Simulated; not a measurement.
Reactions of C₃H₅NSe, SMILES `CC([SeH])=C=N`.

Computed with an electronic-structure code on PBE0-D4/def2-TZVP structures; ΔE is electronic, products minus reactants. CCSD(T)/CBS is the MP2 limit (def2-TZVPP, def2-QZVPP) plus CCSD(T) − MP2 in def2-TZVPP, frozen cores. This one scheme is used for every species. DFT in def2-TZVPP. B3LYP here is the variant with VWN-RPA as its local correlation; programs differ in this. For Ge, Se outer-core shells are correlated without core-valence functions, which leaves a few kJ/mol of doubt a bond. Scalar relativity is left out up to krypton. Each species was taken in one conformer, which may not be the lowest.

```csv
reaction,PBE0-D4 (eV),MP2/CBS(def2) (eV),B3LYP-D4 (eV),ωB97M-V (eV),CCSD(T)/CBS(def2) (eV)
`CC([SeH])=C=N` + `COC` → `COC[SeH]` + `CC=C=N`,-0.03,0.02,-0.03,-0.04,-0.04
`CC([SeH])=C=N` + `[OH][GeH3]` → `[OH][GeH2][SeH]` + `CC=C=N`,-1.13,-1.08,-1.10,-1.12,-1.12
`CC([SeH])=C=N` + H–F → `CC(F)=C=N` + H₂Se,0.69,1.00,0.64,0.62,0.78
`CC([SeH])=C=N` + `[SiH3]CS` → `SC[SiH2][SeH]` + `CC=C=N`,-1.04,-1.03,-0.99,-1.03,-1.04
```

Largest T1 diagnostic: 0.013, for `CC(F)=C=N`.

Wall times of runs on species here (2 to 10 atoms): PBE0-D4/def2-TZVPP single point (11 runs), 0.15 to 4.4 s each; PBE0-D4/def2-TZVP vibrational analysis (9 runs), 1.2 s to 3.1 min each. They ran on 2 to 4 threads of various AMD EPYC, Arm Neoverse and Intel Xeon processors (where recorded). Some hosts were shared with other jobs. The program was a development build.
